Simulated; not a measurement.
`O[CH](Cl)[GeH3]` + `[SiH3]C1C=N1` → `[GeH3][CH]1C=N1` + `OC([SiH3])Cl`  (redistribution)

Program: an electronic-structure code. Geometries: PBE0-D4/def2-TZVP. ΔE: electronic, gas phase. CBS: MP2 limit from def2 TZ/QZ plus the TZ coupled-cluster correction, frozen cores. DFT in def2-TZVPP. For Ge outer-core shells are correlated without core-valence functions, which leaves a few kJ/mol of doubt a bond. Scalar relativity is left out up to krypton. One conformer a species, not always the lowest.

| level | ΔE (kJ/mol) |
| --- | --- |
| r2SCANh-D4 | 2.9 |
| ωB97M-V | 2.5 |
| r2SCANh | 2.9 |
| HF/CBS(def2) | 1.9 |

Question: What does CCSD(T)/CBS give? (Best estimate.)

Answer: Computed: +2.9 kJ/mol. The listed levels differ from it by 0.0, -0.4, 0.0, -1.0 kJ/mol.

Question: What do rigid-rotor, harmonic-oscillator terms from PBE0-D4/def2-TZVP frequencies (298.15 K, 1 bar) make of the CCSD(T)/CBS value? (Best estimate.)

Answer: The calculation gave: ΔZPE = +0.2 kJ/mol, ΔH = +2.9 kJ/mol, ΔS = 0 J/(mol·K), ΔG = +2.8 kJ/mol.

Largest T1 diagnostic among the species: 0.012.

Leaving LDA and LC-ωPBE aside and taking each functional with its dispersion term where it has one, the values, not all of them listed here, spread over 2.6 kJ/mol, from PBE-QIDH to B97M-V.

CCSD(T)/CBS has its own doubt, a few kJ/mol and more with outer-core shells, so smaller differences from it don't rank the levels.

Wall times of runs on species here (9 atoms): LC-wPBE/def2-TZVPP single point (4 runs), 2.3 to 3.6 s each; r2SCANh-D4/def2-TZVPP single point (4 runs), 3.8 to 7 s each; PBE0-D4/def2-TZVP relaxation (4 runs), 18 to 54 s each; PBE0-D4/def2-TZVP vibrational analysis (4 runs), 98 s to 3 min each. They ran on 2 to 4 threads of Arm Neoverse V1 or Arm Neoverse V2. The hosts were shared, and the program was a development build.
